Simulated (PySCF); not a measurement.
Computed with delta-SCF UKS SCAN, pcX-2 on the ionised atom, pcseg-1 elsewhere, spin-free X2C (PySCF). Geometries: PBE0-D3(BJ)/def2-SVP; isolated species, one conformer each. Values against the vacuum level.

Question: Order these sites by rising C 1s binding energy.
A. C2 in `[CH3:1][C:2]([CH3:3])([CH3:4])[Si@@H:5]([OH:6])[CH:7]1[CH2:8][CH2:9]1`
B. C1 in `[CH3:1][C:2]#[C:3][SiH3:4]`
C. C2 in `[CH2:1]1[CH2:2][Se:3][CH2:4]1`

Answer: A (289.81 eV), C (290.93 eV), B (291.76 eV).

The highest is bonded to C and 3 H, the lowest to 3 C and Si; the range is 1.95 eV.

Question: Rank by computed Si 1s binding energy, lowest first.
A. Silicon in `C=N[SiH2]N`
B. Silicon in `P[SiH2]P`
C. Silicon in `CC(C)(C)[Si@@H](O)C1CC1`

Answer: C (1846.24 eV), B (1846.50 eV), A (1846.96 eV).

From the lowest up, the atoms are bonded to: O, 2 C and H (1846.24); 2 H and 2 P (1846.50); 2 N and 2 H (1846.96).

Run times: 5 timed runs behind this (inputs of 9 to 25 atoms) needed 11 s to 1.8 min of wall time each (median 22 s), on one thread of Arm Neoverse V1 (where recorded). Some hosts were shared with other jobs.
